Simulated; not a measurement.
Results of a calculation; reference values are marked as such.
All-electron atom: the lithium ion Li+ in [He].

Code: a radial shooting solver on a logarithmic mesh with Libxc functionals. Model: scalar-relativistic Kohn-Sham, PBE, spin-polarised, spherical densities, point nucleus.

Energy parts (Ry):
| part | energy |
|---|---|
| total | -14.51511 |
| kinetic | 14.43510 |
| electron-nucleus | -32.18572 |
| Hartree | 6.55824 |
| exchange-correlation | -3.32273 |

Orbitals (lengths in bohr, moments of r in powers of bohr; r(max) is where P^2 peaks):
| orbital | occ. | eigenvalue (Ry) | <1/r> | <r^2> | r(max) |
|---|---|---|---|---|---|
| 1s | 2 | -4.44039 | 2.682 | 0.4598 | 0.3604 |

The highest occupied level is 1s at -60.415 eV. The density falls to 0.001 e/bohr^3 at r = 1.86 bohr. For comparison, the ionisation energy in NIST's Atomic Spectra Database is 75.640 eV (theoretical). In exact Kohn-Sham theory the highest level is minus the ionisation energy, but local and semilocal functionals leave it too shallow, through self-interaction and a potential that decays too fast; potentials with the right tail come closer.

Time and hardware: the run behind this took 0.03 s (wall time) on one thread (processor not recorded).
